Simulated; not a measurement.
Program: an electronic-structure code. Geometries: PBE0-D4/def2-TZVP. ΔE: electronic, gas phase. CCSD(T)/CBS is the MP2 limit (def2-TZVPP, def2-QZVPP) plus CCSD(T) − MP2 in def2-TZVPP, frozen cores. DFT in def2-TZVPP. Elements past krypton have def2 core potentials. For In outer-core shells are correlated without core-valence functions, which leaves a few kJ/mol of doubt a bond. One conformer a species, not always the lowest.

Consider the redistribution: `CN[SiH](Cl)Cl` + `[NH2][InH2]` → `CN[SiH2]Cl` + `[NH2][InH][Cl]`.

```
          level  ΔE (kJ/mol)
     r2SCANh-D4        -21.9
        ωB97X-V        -23.3
         B2PLYP        -27.3
            PBE        -22.8
           BLYP        -29.6
      CAM-B3LYP        -25.2
  HF/def2-TZVPP        -39.2
CCSD/def2-TZVPP        -25.6
```

(1) What does CCSD(T)/CBS give? (Best estimate.)

(2) What do rigid-rotor, harmonic-oscillator terms from PBE0-D4/def2-TZVP frequencies (298.15 K, 1 bar) make of the CCSD(T)/CBS value? (An estimate is asked.)

Largest T1 diagnostic among the species: 0.016.

Answers

(1) The calculation gave: -26.5 kJ/mol. The listed levels differ from it by 4.6, 3.2, -0.8, 3.7, -3.1, 1.3, -12.7, 0.9 kJ/mol.

(2) The calculation gave: ΔZPE = +5.6 kJ/mol, ΔH = -21.8 kJ/mol, ΔS = 7 J/(mol·K), ΔG = -23.8 kJ/mol.

The D4 term adds +5.1 kJ/mol with B3LYP and +2.6 kJ/mol with PBE0; it sums over pairs of atoms, weighted by their polarisabilities, and B3LYP, whose exchange is more repulsive, gets the larger term. Leaving LDA and LC-ωPBE aside and taking each functional with its dispersion term where it has one, the values, not all of them listed here, spread over 12.4 kJ/mol, from B2PLYP to B97M-V. LDA lies +12.4 kJ/mol from PBE without D4.

CCSD(T)/CBS has its own doubt, a few kJ/mol and more with outer-core shells, so smaller differences from it don't rank the levels.

B3LYP here is the variant with VWN-RPA as its local correlation; programs differ in this.

Wall times of runs on species here (6 to 10 atoms): LC-wPBE/def2-TZVPP single point, 2.7 s on 4 threads; r2SCANh-D4/def2-TZVPP single point (4 runs), 1.9 to 7.5 s each on 2 to 4 threads; B97M-V/def2-TZVPP single point (4 runs), 3.3 to 11 s each on 2 to 4 threads; MP2/def2-QZVPP single point (4 runs), 8 to 24 s each on 2 to 4 threads; PBE0-D4/def2-TZVP relaxation (4 runs), 8 to 38 s each on 2 to 4 threads; PBE0-D4/def2-TZVP vibrational analysis (4 runs), 35 s to 2.5 min each on 2 to 4 threads. The processor was Intel Xeon Platinum 8488C (where recorded). Some hosts were shared, so the times are rough. The program was a development build.
